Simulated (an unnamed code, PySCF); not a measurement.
C$_{2}$H$_{8}$AlBO$_{3}$, singlet, at a GFN2-xTB geometry (such geometries of metal compounds can be far from the true shape). Base run: CASSCF(4,3)/STO-3G (PySCF).

Here is a job for PySCF.
```python
from pyscf import gto, scf, mcscf
import numpy

mol = gto.M(
    atom='''
B    -1.61487772   -0.11555649    0.34967872
C    -2.08013195   -0.58267841    1.80140884
C    -2.70174262    0.30366306   -0.73931671
O    -0.32243573   -0.08668907    0.04385711
Al    1.29578114    0.07056685   -0.28978670
O     2.17132139   -1.15059269   -0.98696764
O     1.97569338    1.51974373    0.11671971
H    -1.27186317   -1.04680715    2.36179832
H    -2.42025524    0.27761913    2.37479516
H    -2.91366756   -1.27953498    1.76190707
H    -3.28995847   -0.55943628   -1.04529518
H    -3.40440052    1.03154442   -0.34103794
H    -2.24621368    0.72641513   -1.63171652
H     2.05575345   -2.03278419   -1.31024218
H     2.81445392    1.95779365    0.08719871
''',
    basis='sto-3g',
    verbose=4,
)

mf = scf.RHF(mol)
mf.kernel()
mc = mcscf.CASSCF(mf, 3, 4)
mc.fix_spin_(ss=0.0)
mc.kernel()
occ = numpy.linalg.eigvalsh(mc.fcisolver.make_rdm1(mc.ci, mc.ncas, mc.nelecas))[::-1]
ss = mc.fcisolver.spin_square(mc.ci, mc.ncas, mc.nelecas)[0]
print('natural occupations', occ.round(4), ' <S^2>', round(ss, 4))
```

Programs used: unnamed code, PySCF; a row that names a program was run with it.

The base run was repeated with changes; each row names its change, and settings that it needs were set with it.

```tsv
change	ΔE vs base (kcal/mol)	natural occupations	<S^2> of the state	outcome
base	0.000	2.00 1.99 0.01	0.00	converged
start = MP2 natural orbitals	-0.531	2.00 1.98 0.02	0.00	converged
solver = newton	0.002	2.00 1.99 0.01	0.00	converged
code = unnamed	___	-	-	converged
state_average = 2 states	5.46	-	-	converged
active space = 8 electrons, 8 orbitals	___	___	0.00	converged
code = unnamed; correction = SC-NEVPT2, all electrons	___	-	-	converged
active space = 6 electrons, 8 orbitals	-	-	-	not converged
correction = SC-NEVPT2	-166.1	2.00 1.99 0.01	0.00	converged
orbitals = fixed (CASCI)	7.19	2.00 2.00 0.00	0.00	converged
active space = 4 electrons, 4 orbitals	-16.17	1.98 1.97 0.03 0.02	0.00	converged
```

Problem. Some entries are withheld; supply them.

Solution. 
- code = unnamed, ΔE vs base (kcal/mol): -2.74
- active space = 8 electrons, 8 orbitals, ΔE vs base (kcal/mol): -26.85
- active space = 8 electrons, 8 orbitals, natural occupations: 1.99 1.99 1.98 1.98 0.02 0.02 0.01 0.01
- code = unnamed; correction = SC-NEVPT2, all electrons, ΔE vs base (kcal/mol): -168.1

Active orbitals are taken around the Fermi level unless the row says otherwise; CASSCF can end in different local minima, and two programs can end on different orbitals. State-averaged rows give the lowest state.

The unnamed code warned in this series: other orbitals give a lower active-space energy.
